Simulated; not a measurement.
Gas-phase electronic energies from the program, PBE0-D4/def2-TZVP geometries. CCSD(T)/CBS adds triple-zeta CCSD(T) − MP2 to the extrapolated MP2 energy (def2 sets, frozen cores). This one scheme is used for every species, atoms too. DFT in def2-TZVPP. No spin–orbit coupling; open shells (•) take unrestricted orbitals. Spin–orbit coupling would lower the free atoms: a little for C; clearly for Ge. Bonds to Ge are less sure, by a few kJ/mol each and by 10 to 20 or more in all where they break to atoms, as the def2 sets lack core-valence functions. Scalar relativity is left out up to krypton.

Consider the atomization: `[GeH3][N]1C=C1` → 2 C• + Ge• + 5 H• + N•.

(1) What is ΔE at CCSD(T)/CBS? (Estimate.)

(2) What do these levels give: PBE-D4, BLYP-D4, r2SCANh-D4, revPBE, CCSD(T)/def2-SVP, SCS-MP2/def2-TZVPP? (Estimate.)

Largest T1 diagnostic among the species: 0.013.

Answers

(1) Computed: +714.4 kcal/mol.

(2) Computed: PBE-D4 736.6, BLYP-D4 717.5, r2SCANh-D4 707.7, revPBE 703.7, CCSD(T)/def2-SVP 667.9, SCS-MP2/def2-TZVPP 703.8 kcal/mol.

From BLYP to BHLYP (50 % exact exchange), in def2-TZVPP and without D4, ΔE moves by −29.1 kcal/mol: exact exchange takes away binding that semilocal exchange gives to molecules. The D4 term adds +6.6 kcal/mol with B3LYP and +3.4 kcal/mol with PBE0; it sums over pairs of atoms, weighted by their polarisabilities, and B3LYP, whose exchange is more repulsive, gets the larger term.

B3LYP here is the variant with VWN-RPA as its local correlation; programs differ in this.

For atomizations the MP2-based limit and the directly extrapolated one differ by several kJ/mol either way, and by 10 to 25 for some Ge, Se and Sn compounds, so smaller differences from it don't rank the levels.

Wall-clock times of runs on species here (9 atoms): BLYP-D4/def2-TZVPP single point, 2.3 s; PBE-D4/def2-TZVPP single point, 2.8 s; r2SCANh-D4/def2-TZVPP single point, 5.5 s; CCSD(T)/def2-SVP single point, 6 s; CCSD(T)/def2-TZVPP single point, 1.9 min; PBE0-D4/def2-TZVP vibrational analysis, 2.4 min. They ran on 2 threads of Arm Neoverse V2. The hosts were shared with other jobs. The program was a development build.
